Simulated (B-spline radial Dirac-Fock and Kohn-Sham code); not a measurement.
**Binding energies of Cf⁴¹⁺ at several levels of theory**

System: Cf⁴¹⁺, configuration [Kr] 4d10 4f11.

The density-functional columns are spherical, spin-unpolarised Dirac-Kohn-Sham results without Breit or QED terms: −ε is minus the orbital energy of the initial state and ΔSCF the difference of two total energies. The reference in the last column comes from relaxed Dirac-Fock hole states (ΔSCF) with Breit and QED corrections and a finite nucleus. All numbers are from a radial B-spline solver, in eV; a selection of levels is shown. The Kohn-Sham columns are given as differences from the reference. For the 1s level of heavy atoms much of the gap between ΔSCF and the reference is the Breit and QED part, -921.1 eV here; for other levels the error of the functional can be larger.

```csv
level,LDA −ε − DF,LDA ΔSCF − DF,Dirac-Fock
K,+44.7,+926.4,136538.6
L1,-205.1,-15.4,27599.2
L2,-118.5,+126.0,26692.1
L3,-176.9,+9.7,21484.9
M1,-139.7,-68.5,8308.6
M2,-111.8,-35.5,7898.4
M3,-114.9,-48.6,6660.5
M4,-90.1,-13.1,6030.3
M5,-93.9,-20.1,5791.0
N1,-79.5,-41.2,3266.4
N2,-67.5,-28.8,3077.1
N3,-67.0,-31.7,2722.1
N4,-50.4,-14.3,2424.6
N5,-50.7,-15.5,2358.9
"N6,7",-36.8,+0.7,1971.2
```

Values without a named source are computed, but for edge energies of neutral atoms, which are taken from tables.
